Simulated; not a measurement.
`O[SiH2][O][SnH3]` + H₂ → `[SiH3][O][SnH3]` + H₂O at 600 K and 1 bar (hydrogenolysis of the Si–O bond).

Computed with an electronic-structure code on PBE0-D4/def2-TZVP structures; ΔE is electronic, products minus reactants. CCSD(T)/CBS is the MP2 limit (def2-TZVPP, def2-QZVPP) plus CCSD(T) − MP2 in def2-TZVPP, frozen cores. This one scheme is used for every species. def2 core potentials past Kr. For Sn outer-core shells are correlated without core-valence functions, which leaves a few kJ/mol of doubt a bond. One conformer a species, not always the lowest.

```
           species  CCSD(T)/CBS energy (Eh)  H − E (kJ/mol)  S (J/(mol·K))
`O[SiH2][O][SnH3]`               -657.15431           213.6          475.6
                H₂                 -1.17544            43.9          150.8
 `[SiH3][O][SnH3]`               -581.91447           186.6          451.0
               H₂O                -76.37941            76.8          212.8
```

H − E and S are ideal-gas, rigid-rotor, harmonic terms from PBE0-D4/def2-TZVP, for one conformer and one mirror image of each species. For small species the MP2-based limit differs from directly extrapolated CCSD(T) by up to some mEh (0.8 for H₂); such offsets cancel only in part. 1 Eh = 2625.50 kJ/mol, R = 8.31446 J/(mol·K).

Task: By hand: ΔE, ΔH, ΔS and ΔG.

Result: ΔE = (-581.91447) + (-76.37941) − (-657.15431) − (-1.17544) = 0.03587 Eh = 94.2 kJ/mol. Δ(H − E) = 186.6 + 76.8 − 213.6 − 43.9 = 5.9, so ΔH = 100.1 kJ/mol. ΔS = 451.0 + 212.8 − 475.6 − 150.8 = 37.4 J/(mol·K). ΔG = 100.1 − 600 × (37.4)/1000 = 77.7 kJ/mol.

Task: By hand: the equilibrium constant, and the temperature at which ΔG would vanish if ΔH and ΔS stayed fixed.

Result: log₁₀ K = −ΔG/(RT ln 10) = -6.8. ΔG = 0 at ΔH/ΔS = 2676 K, far beyond where these terms or the molecules hold.

ΔH outweighs TΔS. A doubt of 5 kJ/mol in ΔE shifts log₁₀ K by 0.4 here. Other conformers and mirror images would add mixing entropy, several J/(mol·K) or more a flexible species. Modes under 60 cm⁻¹, often nearly free rotors, make the harmonic entropy too high. These are equilibria of isolated gas molecules and say nothing of rates. Largest T1 diagnostic: 0.013 (customary marks: 0.02 for closed shells, 0.045 for open ones).

Wall times of runs on species here (2 to 10 atoms): CCSD(T)/def2-QZVPP single point (2 runs), 0.15 to 1.4 s each on 2 threads; PBE0-D4/def2-TZVPP single point (4 runs), 0.05 to 3.2 s each on 2 to 4 threads; PBE0-D4/def2-TZVP relaxation (4 runs), 0.15 to 55 s each on 2 to 4 threads; MP2/def2-QZVPP single point (2 runs), 16 to 20 s each on 2 to 4 threads; CCSD(T)/def2-TZVPP single point (4 runs), 0.1 s to 3.2 min each on 2 to 4 threads; PBE0-D4/def2-TZVP vibrational analysis (4 runs), 0.15 s to 2.1 min each on 2 to 4 threads. The processor was Arm Neoverse V1 (where recorded). Some hosts were shared, so the times are rough. The program was a development build.
